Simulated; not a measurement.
A short molecular-dynamics run on `C[O][Mo]([F])([F])([F])([F])[O]C`.

```yaml
crystal:
  periodic: [false, false, false]
  atoms:
    - {symbol: C, position_ang: [-2.257802, 1.176743, 1.272862]}
    - {symbol: O, position_ang: [-1.178337, 0.771533, 0.484512]}
    - {symbol: Mo, position_ang: [0.107898, -0.495463, 0.354448]}
    - {symbol: F, position_ang: [1.337729, -1.890345, 0.434153]}
    - {symbol: F, position_ang: [-0.654874, -1.317271, 1.840192]}
    - {symbol: F, position_ang: [1.213829, 0.437190, 1.516733]}
    - {symbol: F, position_ang: [-0.964273, -1.587891, -0.695404]}
    - {symbol: O, position_ang: [0.997340, 0.110335, -1.101061]}
    - {symbol: C, position_ang: [2.048641, -0.202509, -1.965826]}
    - {symbol: H, position_ang: [-3.146157, 1.258633, 0.642804]}
    - {symbol: H, position_ang: [-2.028805, 2.148945, 1.715488]}
    - {symbol: H, position_ang: [-2.420828, 0.434685, 2.060399]}
    - {symbol: H, position_ang: [2.741945, 0.640590, -2.000917]}
    - {symbol: H, position_ang: [2.559660, -1.096231, -1.595050]}
    - {symbol: H, position_ang: [1.644044, -0.388952, -2.963333]}
basis:
  gaussian: {orbitals: def2-SVP}
hamiltonian: {xc: {name: PBE}}
md: {timestep: 0.5 fs, n_steps: 20, ensemble: nvt_nose_hoover, temperature: 300, initial_velocities: maxwell_boltzmann, seed: 935}
```

```sh
$ dft run in.yaml --threads 4 --pin off --events-out ev --progress --plain --max-ram 66560MiB --backend cuda --devices 0, --max-vram 37GiB
```

```tsv
step	time (fs)	potential energy (eV)	kinetic (eV)	T (K)	conserved (eV)
0	0.0	-18965.8309	0.5041	300	-18965.3268
1	0.5	-18965.8367	0.5101	304	-18965.3267
2	1.0	-18965.8253	0.4990	297	-18965.3263
3	1.5	-18965.8019	0.4761	283	-18965.3258
4	2.0	-18965.7735	0.4480	267	-18965.3254
5	2.5	-18965.7461	0.4210	251	-18965.3252
6	3.0	-18965.7241	0.3991	237	-18965.3250
7	3.5	-18965.7094	0.3844	229	-18965.3250
8	4.0	-18965.7026	0.3776	225	-18965.3250
9	4.5	-18965.7032	0.3781	225	-18965.3251
10	5.0	-18965.7094	0.3842	229	-18965.3253
11	5.5	-18965.7187	0.3932	234	-18965.3256
12	6.0	-18965.7272	0.4015	239	-18965.3258
13	6.5	-18965.7312	0.4054	241	-18965.3260
14	7.0	-18965.7282	0.4025	240	-18965.3260
15	7.5	-18965.7190	0.3935	234	-18965.3257
16	8.0	-18965.7080	0.3830	228	-18965.3253
17	8.5	-18965.7024	0.3779	225	-18965.3249
18	9.0	-18965.7085	0.3842	229	-18965.3248
19	9.5	-18965.7282	0.4037	240	-18965.3251
20	10.0	-18965.7567	0.4316	257	-18965.3257
```

Velocities are drawn at the set temperature; a run this short doesn't reach equilibrium.

Frames (Å, forces in eV/Å):

```xyz
15
time=0.0 fs
C    -2.258    1.177    1.273    0.285   -0.058   -0.261
O    -1.178    0.772    0.485   -0.612    0.689   -0.033
Mo    0.108   -0.495    0.354    0.083   -0.394    0.277
F     1.338   -1.890    0.434    0.486   -0.512   -0.010
F    -0.655   -1.317    1.840   -0.318   -0.273    0.567
F     1.214    0.437    1.517    0.420    0.364    0.440
F    -0.964   -1.588   -0.695   -0.409   -0.406   -0.408
O     0.997    0.110   -1.101    0.379    0.400   -0.739
C     2.049   -0.203   -1.966   -0.301    0.147    0.204
H    -3.146    1.259    0.643   -0.527    0.074   -0.297
H    -2.029    2.149    1.715    0.064    0.543    0.268
H    -2.421    0.435    2.060   -0.101   -0.405    0.444
H     2.742    0.641   -2.001    0.420    0.438   -0.071
H     2.560   -1.096   -1.595    0.293   -0.499    0.195
H     1.644   -0.389   -2.963   -0.163   -0.107   -0.579
15
time=0.5 fs
C    -2.260    1.176    1.271    0.354    0.495   -0.199
O    -1.179    0.772    0.484   -0.697    0.665   -0.029
Mo    0.107   -0.495    0.355    0.174   -0.353    0.197
F     1.338   -1.888    0.433    0.499   -0.536   -0.019
F    -0.653   -1.319    1.840   -0.321   -0.261    0.558
F     1.216    0.436    1.519    0.381    0.348    0.408
F    -0.966   -1.589   -0.694   -0.387   -0.382   -0.393
O     1.000    0.113   -1.103    0.278    0.395   -0.606
C     2.050   -0.204   -1.965   -0.695   -0.113   -0.302
H    -3.156    1.260    0.650   -0.440    0.089   -0.349
H    -2.022    2.164    1.711   -0.072    0.068    0.124
H    -2.434    0.434    2.051   -0.049   -0.468    0.585
H     2.744    0.629   -2.002    0.597    0.632   -0.052
H     2.548   -1.104   -1.593    0.317   -0.520    0.153
H     1.637   -0.381   -2.979    0.060   -0.060   -0.075
15
time=1.0 fs
C    -2.262    1.174    1.269    0.370    0.975   -0.135
O    -1.179    0.773    0.483   -0.778    0.641   -0.023
Mo    0.107   -0.495    0.355    0.263   -0.314    0.121
F     1.338   -1.886    0.432    0.510   -0.557   -0.029
F    -0.651   -1.321    1.841   -0.324   -0.247    0.547
F     1.218    0.434    1.520    0.339    0.330    0.373
F    -0.967   -1.590   -0.694   -0.362   -0.356   -0.377
O     1.002    0.115   -1.105    0.181    0.388   -0.477
C     2.051   -0.206   -1.964   -1.003   -0.347   -0.743
H    -3.167    1.262    0.657   -0.314    0.099   -0.372
H    -2.016    2.179    1.707   -0.202   -0.373   -0.003
H    -2.447    0.432    2.042    0.011   -0.488    0.676
H     2.748    0.618   -2.003    0.730    0.767   -0.034
H     2.538   -1.113   -1.590    0.315   -0.491    0.092
H     1.629   -0.373   -2.995    0.264   -0.028    0.385
15
time=1.5 fs
C    -2.263    1.174    1.267    0.329    1.347   -0.067
O    -1.179    0.773    0.482   -0.853    0.616   -0.015
Mo    0.106   -0.494    0.356    0.348   -0.277    0.050
F     1.338   -1.884    0.432    0.519   -0.576   -0.039
F    -0.648   -1.324    1.841   -0.325   -0.230    0.533
F     1.221    0.433    1.522    0.296    0.312    0.337
F    -0.968   -1.591   -0.693   -0.336   -0.329   -0.360
O     1.005    0.118   -1.107    0.089    0.379   -0.352
C     2.053   -0.208   -1.964   -1.199   -0.531   -1.096
H    -3.179    1.264    0.663   -0.156    0.105   -0.371
H    -2.011    2.193    1.703   -0.317   -0.753   -0.103
H    -2.461    0.428    2.035    0.079   -0.458    0.708
H     2.754    0.609   -2.005    0.799    0.824   -0.014
H     2.528   -1.123   -1.587    0.290   -0.416    0.017
H     1.622   -0.364   -3.010    0.437   -0.013    0.772
15
time=2.0 fs
C    -2.265    1.173    1.265    0.234    1.595    0.010
O    -1.180    0.774    0.482   -0.918    0.589   -0.007
Mo    0.106   -0.494    0.356    0.429   -0.241   -0.017
F     1.338   -1.882    0.431    0.526   -0.591   -0.050
F    -0.646   -1.326    1.841   -0.325   -0.213    0.517
F     1.223    0.432    1.524    0.252    0.292    0.299
F    -0.970   -1.593   -0.692   -0.308   -0.300   -0.341
O     1.007    0.120   -1.109    0.000    0.368   -0.232
C     2.053   -0.210   -1.963   -1.271   -0.648   -1.354
H    -3.192    1.267    0.668    0.021    0.105   -0.353
H    -2.006    2.205    1.699   -0.413   -1.057   -0.171
H    -2.474    0.424    2.030    0.157   -0.379    0.682
H     2.761    0.603   -2.006    0.794    0.794    0.009
H     2.519   -1.134   -1.585    0.249   -0.301   -0.069
H     1.617   -0.356   -3.024    0.574   -0.013    1.075
15
time=2.5 fs
C    -2.267    1.173    1.262    0.097    1.722    0.098
O    -1.181    0.775    0.481   -0.972    0.558   -0.001
Mo    0.105   -0.494    0.357    0.505   -0.205   -0.079
F     1.339   -1.881    0.430    0.531   -0.604   -0.061
F    -0.644   -1.328    1.842   -0.324   -0.194    0.499
F     1.226    0.430    1.526    0.206    0.272    0.261
F    -0.971   -1.594   -0.691   -0.279   -0.270   -0.321
O     1.009    0.123   -1.111   -0.086    0.353   -0.116
C     2.054   -0.212   -1.963   -1.223   -0.694   -1.521
H    -3.204    1.269    0.672    0.205    0.100   -0.323
H    -2.002    2.215    1.694   -0.487   -1.277   -0.207
H    -2.486    0.419    2.027    0.241   -0.256    0.604
H     2.770    0.598   -2.007    0.715    0.680    0.035
H     2.510   -1.146   -1.582    0.197   -0.160   -0.159
H     1.612   -0.348   -3.034    0.673   -0.026    1.291
15
time=3.0 fs
C    -2.268    1.173    1.260   -0.069    1.736    0.193
O    -1.182    0.776    0.480   -1.012    0.525    0.004
Mo    0.105   -0.493    0.357    0.574   -0.168   -0.136
F     1.339   -1.879    0.429    0.534   -0.614   -0.072
F    -0.642   -1.330    1.842   -0.323   -0.174    0.479
F     1.228    0.429    1.528    0.160    0.252    0.221
F    -0.973   -1.595   -0.691   -0.249   -0.239   -0.299
O     1.012    0.125   -1.113   -0.168    0.336   -0.004
C     2.054   -0.214   -1.964   -1.074   -0.673   -1.607
H    -3.216    1.272    0.675    0.383    0.090   -0.290
H    -1.999    2.222    1.689   -0.538   -1.414   -0.214
H    -2.499    0.413    2.025    0.330   -0.103    0.488
H     2.781    0.595   -2.009    0.573    0.499    0.065
H     2.502   -1.159   -1.580    0.144   -0.004   -0.249
H     1.610   -0.341   -3.042    0.734   -0.049    1.421
15
time=3.5 fs
C    -2.270    1.173    1.258   -0.250    1.655    0.287
O    -1.183    0.777    0.480   -1.035    0.487    0.006
Mo    0.104   -0.493    0.357    0.638   -0.130   -0.190
F     1.340   -1.877    0.428    0.535   -0.622   -0.084
F    -0.641   -1.332    1.843   -0.321   -0.153    0.457
F     1.231    0.428    1.530    0.113    0.230    0.182
F    -0.975   -1.596   -0.690   -0.218   -0.207   -0.277
O     1.014    0.128   -1.115   -0.248    0.316    0.105
C     2.055   -0.217   -1.964   -0.847   -0.599   -1.618
H    -3.227    1.275    0.677    0.543    0.076   -0.259
H    -1.998    2.225    1.683   -0.565   -1.468   -0.192
H    -2.510    0.407    2.024    0.419    0.067    0.348
H     2.794    0.593   -2.010    0.386    0.274    0.097
H     2.494   -1.171   -1.578    0.092    0.152   -0.331
H     1.609   -0.333   -3.046    0.759   -0.079    1.470
15
time=4.0 fs
C    -2.272    1.174    1.256   -0.433    1.491    0.370
O    -1.184    0.778    0.479   -1.043    0.444    0.005
Mo    0.104   -0.493    0.358    0.695   -0.090   -0.239
F     1.340   -1.876    0.427    0.534   -0.627   -0.095
F    -0.639   -1.335    1.843   -0.318   -0.131    0.434
F     1.233    0.426    1.532    0.066    0.209    0.142
F    -0.976   -1.598   -0.689   -0.187   -0.174   -0.254
O     1.017    0.131   -1.117   -0.326    0.292    0.211
C     2.055   -0.219   -1.965   -0.571   -0.488   -1.560
H    -3.236    1.278    0.679    0.677    0.060   -0.234
H    -1.997    2.225    1.677   -0.569   -1.440   -0.142
H    -2.520    0.401    2.024    0.502    0.238    0.200
H     2.807    0.591   -2.011    0.175    0.032    0.128
H     2.487   -1.183   -1.577    0.048    0.298   -0.402
H     1.610   -0.325   -3.047    0.749   -0.114    1.439
15
time=4.5 fs
C    -2.273    1.175    1.254   -0.606    1.258    0.433
O    -1.185    0.779    0.478   -1.033    0.396    0.000
Mo    0.103   -0.492    0.358    0.745   -0.047   -0.286
F     1.341   -1.874    0.426    0.530   -0.629   -0.105
F    -0.637   -1.337    1.844   -0.315   -0.109    0.409
F     1.236    0.425    1.534    0.019    0.187    0.102
F    -0.978   -1.599   -0.689   -0.154   -0.142   -0.231
O     1.019    0.134   -1.119   -0.401    0.267    0.313
C     2.054   -0.222   -1.966   -0.268   -0.357   -1.433
H    -3.244    1.281    0.681    0.778    0.043   -0.219
H    -1.999    2.222    1.671   -0.550   -1.330   -0.066
H    -2.529    0.395    2.024    0.574    0.396    0.058
H     2.821    0.590   -2.011   -0.038   -0.204    0.158
H     2.479   -1.194   -1.577    0.015    0.423   -0.459
H     1.612   -0.318   -3.044    0.703   -0.152    1.326
15
time=5.0 fs
C    -2.275    1.176    1.253   -0.762    0.964    0.466
O    -1.187    0.780    0.477   -1.007    0.344   -0.009
Mo    0.103   -0.492    0.359    0.788   -0.003   -0.330
F     1.341   -1.873    0.425    0.524   -0.628   -0.115
F    -0.635   -1.339    1.845   -0.310   -0.086    0.383
F     1.238    0.424    1.536   -0.027    0.165    0.062
F    -0.979   -1.600   -0.688   -0.121   -0.109   -0.207
O     1.021    0.136   -1.121   -0.474    0.238    0.411
C     2.054   -0.224   -1.968    0.042   -0.218   -1.235
H    -3.250    1.285    0.682    0.842    0.025   -0.215
H    -2.001    2.215    1.664   -0.505   -1.137    0.037
H    -2.537    0.391    2.025    0.632    0.532   -0.068
H     2.834    0.588   -2.011   -0.237   -0.415    0.185
H     2.472   -1.204   -1.578   -0.007    0.520   -0.499
H     1.617   -0.311   -3.038    0.622   -0.192    1.132
15
time=5.5 fs
C    -2.277    1.178    1.251   -0.895    0.615    0.465
O    -1.188    0.781    0.477   -0.964    0.288   -0.020
Mo    0.102   -0.492    0.359    0.825    0.043   -0.371
F     1.342   -1.871    0.424    0.515   -0.626   -0.125
F    -0.633   -1.341    1.846   -0.305   -0.063    0.357
F     1.241    0.423    1.538   -0.074    0.143    0.023
F    -0.981   -1.602   -0.688   -0.088   -0.076   -0.182
O     1.023    0.139   -1.123   -0.543    0.208    0.505
C     2.054   -0.227   -1.969    0.346   -0.080   -0.965
H    -3.254    1.288    0.682    0.866    0.009   -0.224
H    -2.005    2.205    1.658   -0.437   -0.862    0.167
H    -2.544    0.388    2.025    0.673    0.638   -0.170
H     2.847    0.586   -2.011   -0.408   -0.590    0.207
H     2.465   -1.213   -1.581   -0.017    0.585   -0.521
H     1.623   -0.304   -3.029    0.505   -0.231    0.853
15
time=6.0 fs
C    -2.279    1.179    1.249   -1.000    0.221    0.424
O    -1.190    0.783    0.476   -0.907    0.229   -0.032
Mo    0.102   -0.492    0.359    0.855    0.091   -0.409
F     1.343   -1.870    0.423    0.505   -0.621   -0.133
F    -0.631   -1.344    1.846   -0.299   -0.040    0.329
F     1.243    0.422    1.540   -0.120    0.121   -0.016
F    -0.983   -1.603   -0.687   -0.054   -0.043   -0.157
O     1.025    0.142   -1.125   -0.609    0.175    0.594
C     2.054   -0.230   -1.971    0.635    0.051   -0.623
H    -3.256    1.292    0.682    0.850   -0.006   -0.246
H    -2.010    2.194    1.652   -0.345   -0.511    0.321
H    -2.548    0.386    2.025    0.694    0.708   -0.243
H     2.859    0.581   -2.010   -0.544   -0.721    0.224
H     2.457   -1.221   -1.584   -0.013    0.615   -0.525
H     1.630   -0.298   -3.019    0.354   -0.268    0.492
15
time=6.5 fs
C    -2.282    1.181    1.248   -1.072   -0.203    0.345
O    -1.192    0.784    0.475   -0.838    0.170   -0.046
Mo    0.101   -0.491    0.360    0.880    0.139   -0.445
F     1.344   -1.869    0.422    0.492   -0.614   -0.141
F    -0.630   -1.346    1.847   -0.292   -0.017    0.301
F     1.246    0.421    1.542   -0.166    0.100   -0.054
F    -0.985   -1.605   -0.687   -0.021   -0.010   -0.132
O     1.027    0.145   -1.127   -0.669    0.140    0.675
C     2.054   -0.232   -1.973    0.898    0.172   -0.219
H    -3.256    1.296    0.681    0.794   -0.018   -0.280
H    -2.015    2.181    1.646   -0.233   -0.098    0.493
H    -2.551    0.386    2.025    0.696    0.739   -0.284
H     2.870    0.575   -2.009   -0.640   -0.805    0.237
H     2.450   -1.227   -1.589    0.002    0.606   -0.510
H     1.638   -0.293   -3.007    0.172   -0.301    0.059
15
time=7.0 fs
C    -2.285    1.183    1.246   -1.105   -0.628    0.236
O    -1.194    0.785    0.475   -0.758    0.110   -0.059
Mo    0.101   -0.491    0.360    0.898    0.187   -0.478
F     1.345   -1.868    0.421    0.476   -0.604   -0.148
F    -0.628   -1.348    1.848   -0.285    0.006    0.272
F     1.248    0.420    1.545   -0.211    0.079   -0.091
F    -0.986   -1.606   -0.686    0.013    0.023   -0.107
O     1.029    0.148   -1.129   -0.723    0.102    0.749
C     2.054   -0.235   -1.976    1.124    0.280    0.226
H    -3.254    1.299    0.680    0.700   -0.026   -0.326
H    -2.022    2.168    1.642   -0.110    0.351    0.674
H    -2.553    0.388    2.024    0.676    0.728   -0.293
H     2.880    0.568   -2.007   -0.694   -0.840    0.243
H     2.442   -1.232   -1.595    0.027    0.559   -0.476
H     1.646   -0.288   -2.995   -0.030   -0.327   -0.424
15
time=7.5 fs
C    -2.287    1.184    1.245   -1.090   -1.012    0.108
O    -1.196    0.787    0.474   -0.669    0.052   -0.070
Mo    0.101   -0.491    0.360    0.911    0.233   -0.508
F     1.346   -1.867    0.420    0.459   -0.593   -0.154
F    -0.627   -1.351    1.849   -0.276    0.030    0.243
F     1.251    0.419    1.547   -0.255    0.058   -0.127
F    -0.988   -1.608   -0.686    0.047    0.055   -0.081
O     1.031    0.151   -1.130   -0.769    0.062    0.813
C     2.055   -0.238   -1.978    1.294    0.374    0.674
H    -3.251    1.302    0.677    0.573   -0.030   -0.381
H    -2.028    2.156    1.639    0.015    0.792    0.847
H    -2.552    0.391    2.022    0.637    0.676   -0.267
H     2.887    0.558   -2.005   -0.703   -0.828    0.246
H     2.435   -1.235   -1.602    0.062    0.474   -0.426
H     1.654   -0.284   -2.984   -0.236   -0.344   -0.916
15
time=8.0 fs
C    -2.290    1.185    1.243   -1.019   -1.304   -0.021
O    -1.199    0.788    0.473   -0.574   -0.004   -0.078
Mo    0.100   -0.490    0.361    0.919    0.277   -0.535
F     1.347   -1.866    0.419    0.440   -0.579   -0.159
F    -0.625   -1.353    1.850   -0.267    0.053    0.214
F     1.253    0.417    1.549   -0.298    0.038   -0.161
F    -0.990   -1.609   -0.685    0.081    0.088   -0.056
O     1.033    0.154   -1.132   -0.806    0.019    0.867
C     2.055   -0.240   -1.979    1.388    0.449    1.069
H    -3.246    1.306    0.674    0.420   -0.030   -0.443
H    -2.034    2.145    1.639    0.125    1.174    0.989
H    -2.550    0.396    2.019    0.577    0.583   -0.208
H     2.893    0.546   -2.002   -0.667   -0.769    0.244
H     2.428   -1.237   -1.611    0.104    0.354   -0.359
H     1.662   -0.281   -2.975   -0.423   -0.348   -1.362
15
time=8.5 fs
C    -2.294    1.186    1.242   -0.884   -1.447   -0.130
O    -1.201    0.789    0.472   -0.476   -0.055   -0.081
Mo    0.100   -0.490    0.361    0.923    0.316   -0.559
F     1.348   -1.865    0.418    0.419   -0.564   -0.164
F    -0.623   -1.355    1.851   -0.257    0.076    0.184
F     1.255    0.416    1.551   -0.340    0.019   -0.195
F    -0.991   -1.610   -0.685    0.114    0.120   -0.031
O     1.034    0.157   -1.133   -0.832   -0.026    0.909
C     2.056   -0.243   -1.981    1.379    0.501    1.350
H    -3.240    1.309    0.670    0.249   -0.026   -0.506
H    -2.041    2.138    1.641    0.206    1.438    1.077
H    -2.547    0.403    2.016    0.499    0.449   -0.117
H     2.897    0.532   -1.998   -0.585   -0.664    0.238
H     2.421   -1.239   -1.620    0.150    0.203   -0.280
H     1.668   -0.279   -2.969   -0.565   -0.340   -1.696
15
time=9.0 fs
C    -2.297    1.187    1.241   -0.688   -1.404   -0.203
O    -1.203    0.791    0.472   -0.375   -0.102   -0.080
Mo    0.100   -0.490    0.361    0.923    0.351   -0.578
F     1.349   -1.864    0.417    0.397   -0.546   -0.168
F    -0.622   -1.357    1.852   -0.247    0.100    0.154
F     1.258    0.415    1.553   -0.381    0.001   -0.228
F    -0.993   -1.612   -0.684    0.147    0.152   -0.007
O     1.036    0.160   -1.134   -0.846   -0.075    0.939
C     2.058   -0.245   -1.983    1.250    0.526    1.463
H    -3.233    1.312    0.665    0.071   -0.019   -0.565
H    -2.046    2.134    1.645    0.245    1.544    1.092
H    -2.543    0.411    2.013    0.406    0.280    0.003
H     2.900    0.517   -1.994   -0.459   -0.516    0.230
H     2.414   -1.239   -1.629    0.197    0.029   -0.191
H     1.674   -0.278   -2.968   -0.640   -0.319   -1.862
15
time=9.5 fs
C    -2.301    1.187    1.239   -0.441   -1.165   -0.233
O    -1.206    0.792    0.471   -0.274   -0.144   -0.073
Mo    0.099   -0.489    0.362    0.920    0.380   -0.593
F     1.350   -1.864    0.416    0.373   -0.528   -0.171
F    -0.620   -1.360    1.853   -0.236    0.123    0.124
F     1.260    0.414    1.555   -0.421   -0.016   -0.259
F    -0.995   -1.613   -0.684    0.179    0.183    0.017
O     1.037    0.163   -1.135   -0.847   -0.128    0.957
C     2.059   -0.247   -1.984    0.996    0.517    1.382
H    -3.226    1.315    0.658   -0.099   -0.011   -0.611
H    -2.051    2.134    1.652    0.238    1.475    1.023
H    -2.538    0.419    2.009    0.300    0.084    0.143
H     2.902    0.501   -1.989   -0.290   -0.329    0.219
H     2.408   -1.240   -1.640    0.239   -0.155   -0.099
H     1.678   -0.277   -2.971   -0.638   -0.287   -1.828
15
time=10.0 fs
C    -2.304    1.188    1.238   -0.167   -0.759   -0.222
O    -1.208    0.793    0.470   -0.175   -0.180   -0.060
Mo    0.099   -0.489    0.362    0.914    0.403   -0.602
F     1.351   -1.863    0.415    0.349   -0.507   -0.175
F    -0.619   -1.362    1.854   -0.225    0.147    0.094
F     1.262    0.413    1.557   -0.460   -0.032   -0.289
F    -0.996   -1.614   -0.684    0.211    0.214    0.041
O     1.038    0.166   -1.136   -0.835   -0.183    0.962
C     2.061   -0.250   -1.985    0.631    0.471    1.119
H    -3.220    1.319    0.650   -0.247   -0.004   -0.635
H    -2.056    2.137    1.661    0.189    1.249    0.875
H    -2.531    0.427    2.006    0.187   -0.126    0.295
H     2.903    0.483   -1.984   -0.085   -0.112    0.207
H     2.402   -1.241   -1.650    0.273   -0.336   -0.008
H     1.680   -0.277   -2.978   -0.560   -0.245   -1.602
```

Run time 65 s (4 threads of an AMD EPYC 7R13 on a shared host and a share of an NVIDIA H100 80 GB); peak host memory 0.82 GiB.
